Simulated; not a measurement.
All-electron atom: Pr IV in [Kr] 4d10 4f2.25 5s1.75 5p6 (fractional occupations, a model configuration).

Calculated with a radial shooting solver on a logarithmic mesh with Libxc functionals: scalar-relativistic Kohn-Sham, exchange-only B88, spin-polarised, spherical densities, point nucleus; open shells are filled with parallel spins first (spin-orbit coupling, left out, can overturn this in heavy ions).

Energy parts (eV):
total: -251255.41
kinetic: 266955.25
electron-nucleus: -608121.28
Hartree: 95698.49
exchange: -5787.87

Orbitals (lengths in bohr, moments of r in powers of bohr; <r^-3> diverges for s and p1/2; r(90%) holds 90 % of the orbital's charge):
| orbital | occ. | eigenvalue (eV) | <r^4> | r(90%) | <r^-3> | <r^2> |
|---|---|---|---|---|---|---|
| 1s up | 1 | -41850.77 | 1.644e-06 | 0.0435 | - | 0.0007894 |
| 1s down | 1 | -41850.75 | 1.644e-06 | 0.0435 | - | 0.0007894 |
| 2s up | 1 | -6756.257 | 0.0002697 | 0.159 | - | 0.01253 |
| 2s down | 1 | -6756.238 | 0.0002697 | 0.159 | - | 0.01253 |
| 2p up | 3 | -6048.333 | 0.0001980 | 0.147 | 8485 | 0.01001 |
| 2p down | 3 | -6048.316 | 0.0001980 | 0.147 | 8485 | 0.01001 |
| 3s up | 1 | -1480.066 | 0.01087 | 0.400 | - | 0.08479 |
| 3s down | 1 | -1479.400 | 0.01086 | 0.400 | - | 0.08473 |
| 3p up | 3 | -1255.905 | 0.01136 | 0.405 | 1712 | 0.08482 |
| 3p down | 3 | -1255.242 | 0.01134 | 0.405 | 1714 | 0.08475 |
| 3d up | 5 | -941.0917 | 0.009363 | 0.387 | 234.2 | 0.07221 |
| 3d down | 5 | -940.5733 | 0.009339 | 0.387 | 234.4 | 0.07213 |
| 4s up | 1 | -317.3062 | 0.2768 | 0.893 | - | 0.4363 |
| 4s down | 1 | -315.3890 | 0.2763 | 0.893 | - | 0.4359 |
| 4p up | 3 | -243.9828 | 0.3632 | 0.957 | 371.5 | 0.4928 |
| 4p down | 3 | -242.0403 | 0.3626 | 0.957 | 371.8 | 0.4923 |
| 4d up | 5 | -139.1102 | 0.6023 | 1.09 | 41.84 | 0.6085 |
| 4d down | 5 | -137.1271 | 0.6024 | 1.09 | 41.88 | 0.6080 |
| 5s up | 1 | -64.7611 | 8.476 | 2.10 | - | 2.414 |
| 5s down | 0.75 | -63.2515 | 8.773 | 2.12 | - | 2.453 |
| 5p up | 3 | -46.1664 | 15.12 | 2.43 | 56.53 | 3.182 |
| 5p down | 3 | -44.9672 | 15.86 | 2.46 | 54.58 | 3.254 |
| 4f up | 2.25 | -28.5934 | 4.510 | 1.75 | 4.861 | 1.346 |
| 4f down | 0 | -26.7295 | 5.111 | 1.79 | 4.791 | 1.409 |

The highest occupied level is 4f up at -28.593 eV. Spin moment in Bohr magnetons: 2.5. The density falls to 0.001 e/bohr^3 at r = 3.45 bohr.

Run time: the calculation behind this took 0.27 s on one thread (processor not recorded).
